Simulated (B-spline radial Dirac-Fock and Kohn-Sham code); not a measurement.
## Ionisation of each subshell: Np³⁰⁺

System: neptunium as Np³⁰⁺ in the configuration [Kr] 4d10 4f14 5s2 5p1; nuclear rms radius 5.7436 fm (A = 237).

These are calculated numbers from a radial finite-basis atomic code; the model is Dirac-Fock ΔSCF + Breit + QED. Electron correlation is not included. Energies are counted from the vacuum level.

All terms are in eV, carry their sign (relaxation lowers the binding energy) and add up to the binding energy; ⟨r⟩ is the mean radius of the orbital in the initial state.

```
  subshell  −ε (Koopmans)  relaxation    Breit  self-energy  vacuum polarisation  binding energy  ⟨r⟩ (bohr)
    K (1s)       120417.9      -89.11  -498.07      -356.67                90.52        119564.6       0.013
   L1 (2s)        23472.7      -47.70   -62.37       -58.76                14.39         23318.3       0.056
L2 (2p1/2)        22648.9      -53.42  -103.07        -5.45                 1.75         22488.7       0.045
L3 (2p3/2)        18602.3      -47.34   -54.73        -5.43                -0.43         18494.4       0.055
   M1 (3s)         6653.9      -21.82   -12.76       -13.87                 3.38          6608.8       0.144
M2 (3p1/2)         6280.0      -23.34   -21.29        -1.66                 0.45               ?       0.136
M3 (3p3/2)         5332.8      -20.17   -10.69        -1.46                -0.13          5300.4       0.154
M4 (3d3/2)         4747.9      -23.61    -9.58         0.85                -0.15          4715.4       0.133
M5 (3d5/2)         4557.9      -22.56    -6.46         0.37                -0.14          4529.1       0.138
   N1 (4s)         2347.7       -5.25    -3.32        -3.76                 0.92          2336.3       0.312
N2 (4p1/2)         2176.2       -5.46    -5.44        -0.39                 0.12          2165.0       0.311
N3 (4p3/2)         1920.5       -4.19    -2.54        -0.35                -0.05          1913.4       0.344
N4 (4d3/2)         1648.8       -4.54    -1.99         0.25                -0.05          1642.4       0.339
N5 (4d5/2)         1601.0       -4.16    -1.22         0.13                -0.04          1595.7       0.349
N6 (4f5/2)         1245.3       -4.95    -0.48         0.22                -0.04          1240.1       0.332
N7 (4f7/2)         1232.7       -4.74    -0.13         0.17                -0.04          1228.0       0.337
   O1 (5s)         1076.1       -0.54    -1.08        -1.17                 0.29          1073.6       0.606
 O2,3 (5p)          958.1       -0.40    -1.09        -0.11                 0.00           956.5       0.670
```

**Question.** Which binding energy belongs in the row of M2 (3p1/2)?

**Answer.** 6234.2 eV, the sum of the terms in that row (to rounding).

For the deepest level, K (1s), the Breit terms make up -0.417 % of the binding energy, QED -0.223 % and orbital relaxation -0.075 %.

Spin-orbit splittings: 2p 3994.3 eV, 3p 933.9 eV, 3d 186.3 eV, 4p 251.6 eV, 4d 46.75 eV, 4f 12.12 eV.

Going to the tabulated ground configuration of the next ion removes an electron from O2,3 (5p), computed at 956.5 eV. NIST lists 1020 ± 50 eV as the ionisation energy of this species (theoretical), +63.54 eV from the computed value. Where a p, d or f shell is open in either ion the computed value averages over both j values and all terms, while the table refers to the lowest levels; that difference holds spin-orbit splitting (largest in heavy or highly charged ions), term energies where several electrons share open shells, and correlation, and it can reach 10 % or more.
